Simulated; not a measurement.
Two structures of CH8OSSi, closed shell, reached by relaxing down either side of one saddle point (PBE0-D4/def2-TZVP). Energies are electronic, without zero-point energy. Program: an electronic-structure code. Basis: def2-TZVPP and def2-QZVPP. Cores are frozen in the correlated methods. Extrapolation: Hartree–Fock as exp(−7.88 √X), correlation as X^−2.97. First:

```csv
atom,x (Å),y (Å),z (Å)
Si1,0.2529,-1.1027,-1.2279
S2,0.1982,-1.9920,0.7137
O3,-0.4070,0.3915,-1.2886
C4,0.0647,1.4880,-0.5349
H5,1.7053,-1.0690,-1.5393
H6,-0.5207,-1.9020,-2.2004
H7,-0.2526,0.2043,2.9414
H8,-0.4503,0.7413,3.4224
H9,-1.1391,-2.1259,0.7327
H10,1.1210,1.6909,-0.7442
H11,-0.5203,2.3655,-0.8132
H12,-0.0521,1.3102,0.5383
```

Second:

Si1  (-0.160, -0.267, -0.427)
S2  (0.192, -3.295, 1.171)
O3  (-0.369, 1.147, -1.247)
C4  (0.173, 2.361, -0.788)
H5  (1.292, -0.571, -0.301)
H6  (-0.865, -1.294, -1.224)
H7  (0.612, -2.713, 2.305)
H8  (-0.742, -0.147, 0.939)
H9  (-1.082, -3.319, 1.591)
H10  (1.267, 2.315, -0.721)
H11  (-0.094, 3.148, -1.496)
H12  (-0.223, 2.634, 0.197)
(Å)

Question: Which bonds change from the first to the second?

Answer: CH₆OSSi ([CH3][O][SiH2][SH]) + H₂ → CH₆OSi ([CH3][O][SiH3]) + H₂S; bonds formed: Si1–H8, S2–H7; bonds broken: Si1–S2, H7–H8.

Question: Give the saddle point's structure and its height above each. (Judge from chemistry; the value comes from the calculation.)

Answer: The calculation gives: 54.35 kcal/mol above the first and 43.00 kcal/mol above the second (CCSD(T) at an estimated basis limit (MP2 extrapolated from triple and quadruple zeta, plus CCSD(T) − MP2 in triple zeta)).
```xyz
12
angstrom
Si 0.0411 -0.7254 -0.4033
S 0.2831 -2.6684 1.1078
O -0.4590 0.7562 -0.9463
C 0.1082 1.9701 -0.5225
H 1.5177 -0.7252 -0.4735
H -0.8613 -1.5288 -1.2460
H -0.0941 -0.9718 1.3828
H -0.2710 -0.0704 1.1671
H -1.0277 -2.9574 1.1677
H 1.1765 2.0228 -0.7634
H -0.4057 2.7874 -1.0307
H -0.0078 2.1109 0.5604
```

T1 diagnostic: at most 0.013.

Labels in which every atom is bracketed show which atoms are joined, not bond orders.

For scale, one of the runs: CCSD(T)/def2-TZVPP, 258 basis functions, launched by `dft run in.yaml --threads 4 --pin off --events-out ev --progress --plain --max-ram 9574MiB`. Time: 2.8 min of wall clock on 4 CPU threads of an Arm Neoverse V1; the host was shared. Peak host memory: 5.7 GiB.
